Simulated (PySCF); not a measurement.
**Polarisability and C₆ of Bh(79+) (bohrium, charge +79)**

[Ar] 3d10, closed-shell 1S. All numbers are calculated (PySCF 2.14, scalar relativity by spin-free X2C-1e, in an even-tempered Gaussian basis (16 s from 29 bohr⁻², ratio 2.5; 13 p from 37 bohr⁻², ratio 2.5; 7 d from 37 bohr⁻², ratio 2.5; 4 f from 150 bohr⁻², ratio 2.7; 3 g from 220 bohr⁻², ratio 2.7)). Coupled (time-dependent) response in atomic units; α is the mean over directions.

| method | mean α (bohr³) | C₆ (like pair) | S(−4) |
| --- | --- | --- | --- |
| UHF | 0.0002229 | 1.118e-05 | 2.897e-09 |
| PBE0 | 0.0002237 | 1.122e-05 | 2.928e-09 |

S(−4) is the Cauchy moment in α(ω) = α(0) + S(−4) ω² + …

α(iu) at PBE0:

```tsv
u (hartree)	α(iu) (bohr³)
0	0.0002237
30.0	0.0002211
60.0	0.0002137
120	0.0001896
180	0.0001611
240	0.0001342
300	0.0001112
450	7.080e-05
600	4.756e-05
900	2.503e-05
1500	1.026e-05
```

A single London oscillator, α(iu) = α/(1 + u²/ω²), gives C₆ = (3/4) ω α². Matching the computed C₆ needs ω = 4 × 1.122e-05 / (3 × 0.0002237²) = 299 hartree.

For an ion, C₆ is the dispersion term alone; charge-induced terms of lower order in 1/R come first.

Spin-orbit coupling, which splits the p, d and f shells strongly at this Z, is absent.
